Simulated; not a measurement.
Reactions of C₂H₇AlGe, SMILES `C=[C]([AlH2])[GeH3]`.

Program: an electronic-structure code. Geometries: PBE0-D4/def2-TZVP. ΔE: electronic, gas phase. CCSD(T)/CBS is the MP2 limit (def2-TZVPP, def2-QZVPP) plus CCSD(T) − MP2 in def2-TZVPP, frozen cores. This one scheme is used for every species. Double bonds are as drawn, so ΔE can hold a change between cis and trans. Functionals use def2-TZVPP. Elements past krypton have def2 core potentials. For Ge, In, Se, Te outer-core shells are correlated without core-valence functions, which leaves a few kJ/mol of doubt a bond. Scalar relativity is left out up to krypton. One conformer a species, not always the lowest.

| reaction | CCSD/CBS(def2) (kJ/mol) | r2SCAN-D4 (kJ/mol) | ωB97X-V (kJ/mol) | ωB97M-V (kJ/mol) |
| --- | --- | --- | --- | --- |
| `C=[C]([AlH2])[GeH3]` + `O[SiH](O)[SiH3]` → `O[SiH]([SiH3])[O][AlH2]` + `C=[CH][GeH3]` | -153 | -149 | -150 | -148 |
| `C=[C]([AlH2])[GeH3]` + `CC(O)=S` → `CC(=S)[O][GeH3]` + `C=[CH][AlH2]` | -3 | -3 | -6 | -3 |
| `C=[C]([AlH2])[GeH3]` + H₂Te → `C=[C]([GeH3])[TeH]` + `[AlH3]` | 41 | 44 | 44 | 47 |
| `C=[C]([AlH2])[GeH3]` + NH₃ → `C=[C](N)[AlH2]` + GeH₄ | 43 | 24 | 28 | 31 |
| `C=[C]([AlH2])[GeH3]` + `C[NH][InH2]` → `C[N]([GeH3])[InH2]` + `C=[CH][AlH2]` | -18 | -14 | -16 | -15 |
| `C=[C]([AlH2])[GeH3]` + `C[SiH2]BN` → `C[SiH2]B[NH][AlH2]` + `C=[CH][GeH3]` | -60 | -57 | -58 | -57 |
| `C=[C]([AlH2])[GeH3]` + `CC(O)O` → `CC(O)[O][AlH2]` + `C=[CH][GeH3]` | -123 | -124 | -123 | -122 |
| `C=[C]([AlH2])[GeH3]` + `C/N=C/[SeH]` → `C/N=C\[Se][AlH2]` + `C=[CH][GeH3]` | -109 | -112 | -104 | -105 |
| `C=[C]([AlH2])[GeH3]` + `OC=S` → `[AlH2][O]C=S` + `C=[CH][GeH3]` | -129 | -124 | -125 | -124 |
| `C=[C]([AlH2])[GeH3]` + `BS` → `B[S][GeH3]` + `C=[CH][AlH2]` | -46 | -50 | -48 | -48 |

Task: Give the CCSD(T)/CBS values in the same order. (Best estimate.)

Result: The calculation gave: -149, -2, 38, 44, -19, -58, -121, -111, -125, -45 kJ/mol.

Largest T1 diagnostic: 0.018, for `[AlH2][O]C=S`.

Wall times of runs on species here (3 to 14 atoms): PBE0-D4/def2-TZVPP single point (25 runs), 0.25 to 17 s each on 2 to 4 threads, plus one NVIDIA H100 GPU for one of the runs; PBE0-D4/def2-TZVP vibrational analysis (20 runs), 1.5 s to 4.2 min each on 2 to 4 threads, plus one NVIDIA H100 GPU for 2 of the runs. They ran on various AMD EPYC, Arm Neoverse and Intel Xeon processors (where recorded). Some hosts and some GPUs were shared, and the program was a development build.
